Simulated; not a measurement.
The same hydrogenolysis along the group B, Al, Ga, In.

Isolated molecules relaxed with PBE0-D4/def2-TZVP; ΔE leaves out vibrations. CCSD(T)/CBS adds triple-zeta CCSD(T) − MP2 to the extrapolated MP2 energy (def2 sets, frozen cores). Small cases extrapolate CCSD(T) itself. Functionals use def2-TZVPP. B3LYP here is the variant with VWN-RPA as its local correlation; programs differ in this. def2 core potentials past Kr. For Ga, In outer-core shells are correlated without core-valence functions, which leaves a few kJ/mol of doubt a bond. Scalar relativity is left out up to krypton. One conformer a species, not always the lowest.

```csv
reaction,B3LYP-D4 (kJ/mol),ωB97M-V (kJ/mol)
`CCB(Cl)Cl` + H₂ → `ClBCl` + `CC`,-15,-11
`C[CH2][Al]([Cl])[Cl]` + H₂ → `[Cl][AlH][Cl]` + `CC`,-25,-24
`C[CH2][Ga]([Cl])[Cl]` + H₂ → `[Cl][GaH][Cl]` + `CC`,-27,-29
`C[CH2][In]([Cl])[Cl]` + H₂ → `[Cl][InH][Cl]` + `CC`,-37,-40
```

(1) Give the CCSD(T)/CBS values in the same order. (An estimate is asked.)

Largest T1 diagnostic: 0.013, for `[Cl][InH][Cl]`.

Extrapolated directly: `CCB(Cl)Cl` + H₂ → `ClBCl` + `CC`.

## Answers

(1) The program gave: -11, -24, -20, -30 kJ/mol.

Wall times of runs on species here: PBE0-D4/def2-TZVP vibrational analysis (10 runs), 0.15 s to 3.9 min each. They ran on 2 to 4 threads of various AMD EPYC, Arm Neoverse and Intel Xeon processors (where recorded), plus one NVIDIA H100 GPU for one of the runs. Some shared hosts and GPUs; development build.
